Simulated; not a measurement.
All-electron atom: Tm V in [Xe] 4f10.5 5f0.5 (fractional occupations, a model configuration).

Calculated with a radial shooting solver on a logarithmic mesh with Libxc functionals: Dirac Kohn-Sham, LDA (Slater exchange, Perdew-Wang correlation), spin-unpolarised, spherical densities, finite nucleus; open shells are shared between the two j in proportion to 2j + 1; Fermi nuclear charge, rms radius 5.2256 fm.

Energy parts (eV):
part                      energy
total                 -369205.64
kinetic                408648.55
electron-nucleus      -911317.44
Hartree                140971.63
exchange-correlation    -7508.39

Orbitals (lengths in bohr, moments of r in powers of bohr; r(max) is where P^2 peaks):
\begin{tabular}{lrrrr}
orbital & occ. & eigenvalue (eV) & r(max) & small-component weight \\ \hline
1s1/2 & 2 & -59212.51 & 0.01262 & 6.68e-02 \\
2s1/2 & 2 & -10039.08 & 0.07213 & 1.49e-02 \\
2p1/2 & 2 & -9576.370 & 0.05404 & 1.50e-02 \\
2p3/2 & 4 & -8597.486 & 0.06037 & 1.37e-02 \\
3s1/2 & 2 & -2306.857 & 0.2037 & 4.83e-03 \\
3p1/2 & 2 & -2102.460 & 0.1913 & 4.78e-03 \\
3p3/2 & 4 & -1895.892 & 0.2045 & 4.42e-03 \\
3d3/2 & 4 & -1545.278 & 0.1611 & 4.30e-03 \\
3d5/2 & 6 & -1500.108 & 0.1647 & 4.20e-03 \\
4s1/2 & 2 & -505.2131 & 0.4645 & 1.57e-03 \\
4p1/2 & 2 & -422.8788 & 0.4659 & 1.49e-03 \\
4p3/2 & 4 & -375.6181 & 0.4939 & 1.35e-03 \\
4d3/2 & 4 & -239.5779 & 0.4946 & 1.18e-03 \\
4d5/2 & 6 & -230.9000 & 0.5036 & 1.14e-03 \\
5s1/2 & 2 & -106.5295 & 1.064 & 3.56e-04 \\
5p1/2 & 2 & -82.2942 & 1.143 & 2.96e-04 \\
5p3/2 & 4 & -75.0930 & 1.219 & 2.63e-04 \\
4f5/2 & 4.5 & -64.8012 & 0.4827 & 7.60e-04 \\
4f7/2 & 6 & -63.4096 & 0.4876 & 7.45e-04 \\
5f5/2 & 0.214286 & -18.2086 & 3.039 & 4.48e-05 \\
5f7/2 & 0.285714 & -18.1610 & 3.056 & 4.49e-05 \\
\end{tabular}

The highest occupied level is 5f7/2 at -18.161 eV. The electron density at the nucleus is 9.459e+05 e/bohr^3. The density falls to 0.001 e/bohr^3 at r = 3.60 bohr. Summed over all electrons, <r^2> = 35.54 bohr^2, which gives a Langevin (diamagnetic) susceptibility term of -28.1 x 10^-6 cm^3/mol.

The run behind this took 0.23 s on one thread (processor not recorded).
